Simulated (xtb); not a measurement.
Species: H2ClISi, SMILES `Cl[SiH2]I` (charge 0, multiplicity 1).

Q: Give a relaxed geometry from GFN2-xTB (xtb).

A: The end point of the relaxation, roughly tetrahedral at Si (the atoms follow the SMILES, hydrogens last).
Cartesian coordinates (Å) in one orientation:
```xyz
5

Cl    -1.406     1.405    -0.097
Si    -0.158    -0.159     0.015
I      2.178     0.608    -0.080
H     -0.291    -0.827     1.295
H     -0.324    -1.027    -1.134
```
